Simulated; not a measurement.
Mulliken charges of CH3AlFNS (`[F][Al]1[NH]C[S]1`) from ωB97M-V/def2-TZVPP (PBE0-D4/def2-TZVP geometry).

```
atom   x (Å)   y (Å)   z (Å)  charge (e)
  F1  -2.447  -1.572   0.912      -0.317
 Al2  -1.130  -0.853   0.252       0.552
  N3  -0.045   0.447   0.702      -0.314
  C4   0.807   0.376  -0.477      -0.061
  S5   0.101  -0.997  -1.509      -0.219
  H6   0.180   1.142   1.392       0.090
  H7   0.784   1.287  -1.082       0.135
  H8   1.843   0.114  -0.245       0.135
```

Question: By hand: the dipole of these point charges (1 e Å = 4.8032 D).

Answer: Σ q r = (0.466, 0.374, -0.065) e Å, of length 0.601 e Å = 2.89 D.

Question: How does the dipole of the full density compare? (Estimate.)

Answer: the program gave: (0.202, 0.349, 0.235) e Å, 2.24 D; the point charges give 1.29 times that, at 42° from its direction.

Point charges leave out the atoms' own dipoles, such as those of lone pairs, and Mulliken's split depends on the basis, so the two needn't agree.

Wall-clock times of runs on this molecule (8 atoms): PBE0-D4/def2-TZVPP single point, 4 s; B97M-V/def2-TZVPP single point, 13 s; PBE0-D4/def2-TZVP relaxation, 37 s; PBE0-D4/def2-TZVP vibrational analysis, 2.7 min. They ran on 2 threads of Arm Neoverse V2. The hosts were shared with other jobs. The program was a development build.
